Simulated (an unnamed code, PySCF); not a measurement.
Gas-phase reaction (SMILES): OCO + C (CH4) → 2 CO (CH4O) [methanol]; bond separation energy.

Each molecule is optimised on its own at B3LYP-D3(BJ)/def2-TZVP (unnamed code), one conformer each, not searched for the lowest. Valence correlation only, unless marked. Spin-orbit coupling is left out. No relativistic terms. CBS(X,Y): correlation extrapolated as X^-3; Hartree-Fock from the larger set. The bracket is a focal-point correction in the basis named. Thermal terms are rigid-rotor harmonic-oscillator values from B3LYP-D3(BJ) frequencies (PySCF) at 298.15 K and 1 atm. 1 Eh = 627.5095 kcal/mol.

```json
[
 {"species": "OCO", "E, RI-MP2/CBS(aug-cc-pVTZ,aug-cc-pVQZ)+[CCSD(T)-MP2]/aug-cc-pVTZ (unnamed code) (Eh)": "-190.79404", "E, wB97X-V/def2-TZVPD (unnamed code) (Eh)": "-190.97267", "H - E (Eh)": "0.06178", "G - E (Eh)": "0.03278"},
 {"species": "C (CH4)", "E, RI-MP2/CBS(aug-cc-pVTZ,aug-cc-pVQZ)+[CCSD(T)-MP2]/aug-cc-pVTZ (unnamed code) (Eh)": "-40.46129", "E, wB97X-V/def2-TZVPD (unnamed code) (Eh)": "-40.51531", "H - E (Eh)": "0.04840", "G - E (Eh)": "0.02728"},
 {"species": "CO (CH4O)", "E, RI-MP2/CBS(aug-cc-pVTZ,aug-cc-pVQZ)+[CCSD(T)-MP2]/aug-cc-pVTZ (unnamed code) (Eh)": "-115.61566", "E, wB97X-V/def2-TZVPD (unnamed code) (Eh)": "-115.73216", "H - E (Eh)": "0.05533", "G - E (Eh)": "0.02827"}
]
```

Task: Work out ΔE and ΔH, ΔG, ΔS and the equilibrium constant at 298.15 K at the first level, then ΔH at the second.

Result: 
1. ΔE = [2×(-115.61566)] - [(-190.79404) + (-40.46129)] = 0.02401 Eh = 15.1 kcal/mol at RI-MP2/CBS(aug-cc-pVTZ,aug-cc-pVQZ)+[CCSD(T)-MP2]/aug-cc-pVTZ.
2. The terms H - E add up to 0.00048 Eh, so ΔH = (0.02401 + (0.00048))×627.5095 = 15.4 kcal/mol.
3. The terms G - E add up to -0.00352 Eh, so ΔG = 12.9 kcal/mol, and ΔS = (0.00048 - (-0.00352))×627509.5/298.15 = 8.4 cal/(mol K).
4. log10 K = -ΔG/(RT ln 10) = -9.5, with RT ln 10 = 1.3642 kcal/mol.
5. At wB97X-V/def2-TZVPD the same steps give ΔE = 14.8 and ΔH = 15.1 kcal/mol, a shift of -0.3 from the first level.
6. Tabulated enthalpies of formation (OCO -93.8 kcal/mol, ATcT 1.112; C (CH4) -17.8 kcal/mol, ATcT 1.112; CO (CH4O) -48.0 kcal/mol, ATcT 1.112) give ΔH = 15.6, so the errors are -0.2 and -0.5 kcal/mol; the tables hold anharmonic motion, scalar relativity, and any other conformers, which both levels lack, and core correlation, which the frozen-core level lacks.
